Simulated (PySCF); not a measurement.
Positional isomers: azulene boryl. Gas-phase values, no solvent. One relaxed conformer stands for each flexible species; it need not be the lowest. Strings in code marks are SMILES.

Level of theory: PBE-D3(BJ)/def2-TZVP // PBE0-D3(BJ)/def2-SVP (PySCF 2.14.0). Delta-SCF ions had no search for a lower state. Excitations are Tamm–Dancoff values on a coarser integration grid. The basis has no diffuse functions, so Rydberg states are missing or too high.

| species | HOMO (eV) | S1 excitation (TDA) (eV) | vertical ionisation energy (Delta-SCF) (eV) | S1 oscillator strength | LUMO (eV) |
|---|---|---|---|---|---|
| `Bc1cc2cccccc-2c1` | -5.17 | ___ | 7.52 | ___ | -3.57 |
| `Bc1ccc2cccc-2cc1` | -5.19 | 1.87 | 7.54 | 0.010 | -3.68 |
| `Bc1ccc2cccccc1-2` | ___ | 2.50 | 7.77 | ___ | -3.19 |
| `c1(cccc2cccc-2c1)B` | -5.37 | 2.49 | 7.68 | 0.019 | -3.25 |
| `c12cccc-1ccccc2B` | -5.11 | ___ | 7.49 | ___ | -3.64 |

Q: Complete the blanks.

A: 
- `Bc1cc2cccccc-2c1`, S1 excitation (TDA) (eV): 1.93
- `Bc1cc2cccccc-2c1`, S1 oscillator strength: 0.012
- `Bc1ccc2cccccc1-2`, HOMO (eV): -5.45
- `Bc1ccc2cccccc1-2`, S1 oscillator strength: 0.003
- `c12cccc-1ccccc2B`, S1 excitation (TDA) (eV): 1.79
- `c12cccc-1ccccc2B`, S1 oscillator strength: 0.013
